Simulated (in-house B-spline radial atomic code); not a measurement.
**Ionising Th VII (Th6+) with different functionals**

Computed with a radial B-spline atomic code at the basis-set limit: four-component Dirac-Coulomb Hamiltonian, Fermi nucleus of rms radius 5.7848 fm, spin-restricted, spherical fractional occupations for the functionals, and exact exchange of hybrids averaged over the configuration. The ionisation energy is the difference of two self-consistent energies, [Xe] 4f14 5d10 6s2 6p4 → [Xe] 4f14 5d10 6s2 6p3, without Breit or QED terms; ε is the level of the shell that loses the electron (mean over j). The electron is taken from both j subshells in proportion to 2j + 1, so the result is a j average, not the step between ground levels.

| method | rung | ΔSCF (eV) | -ε(6p) (eV) |
| --- | --- | --- | --- |
| BHandHLYP | global hybrid | 86.51 | 83.48 |
| LC-wPBE | range-separated hybrid | 86.65 | 84.91 |
| wB97X | range-separated hybrid | 86.38 | 84.30 |
| CAM-B3LYP | range-separated hybrid | 86.68 | 83.44 |

(1) Among the functionals, which spreads more, the ΔSCF values or the orbital energies?

(2) How do they compare with the NIST value?

## Answers

(1) The orbital energies: ΔSCF values span about 0.30 eV and the orbital energies 1.46 eV; here energy differences depend much less on the functional than eigenvalues do.

(2) NIST lists 82 eV ± 2 (tabulated theory, ground level to ground level). Errors run from +4.38 to +4.68 eV. The correlated functionals all miss on the same side by more than they spread, so the cause is common to them (Breit-QED terms, spin polarisation, the choice among j levels, multiplet and fine-structure energies, or a listed next ion that isn't the cheapest removal here) and closeness doesn't rank the functionals.

Run times: 4 timed runs behind this needed 3.2 to 10 s of wall time each, on one thread (processor not recorded).
